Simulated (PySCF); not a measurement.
[Cd(CH3)(OCH3)], neutral singlet in the gas phase. 

Cartesian coordinates (Å):
```xyz
10

Cd    -0.1577    -0.1105     0.0224
C     -2.1006     0.6488     0.0165
H     -2.0793     1.7400    -0.1232
H     -2.5994     0.4222     0.9703
H     -2.6796     0.1982    -0.8030
O      1.7377    -0.6714     0.0358
C      2.1872    -1.9908    -0.0130
H      1.8532    -2.6141     0.8457
H      3.2952    -2.0008     0.0095
H      1.8901    -2.5355    -0.9365
```
Charge 0, spin multiplicity 1.

All levels are single points at this geometry (r2SCAN-D4/def2-SVP); Pople sets use spherical d functions. Orbital energies aren't observables, and empty levels follow the basis.

```
level                                   HOMO (eV)  LUMO (eV)  gap (eV)  dipole (D)  vertical IE, Delta-SCF (eV)
--------------------------------------  ---------  ---------  --------  ----------  ---------------------------
B3LYP-D3(BJ)/def2-TZVP in PySCF             -6.55      -0.86      5.69        2.10                            –
TPSSh-D3(BJ)/def2-TZVP in PySCF             -5.96      -0.85      5.10        2.02                            –
B3LYP/LANL2DZ in PySCF                      -6.11      -0.67      5.44        2.27                            –
M06-2X/6-31G* (LANL2DZ on Cd) in PySCF      -7.93       0.24      8.16        2.14                            –
PBE/6-31G* (LANL2DZ on Cd) in PySCF         -4.80      -1.04      3.75        1.99                            –
HF/6-31G* (LANL2DZ on Cd) in PySCF         -10.24       1.85     12.09        2.12                         7.50
```
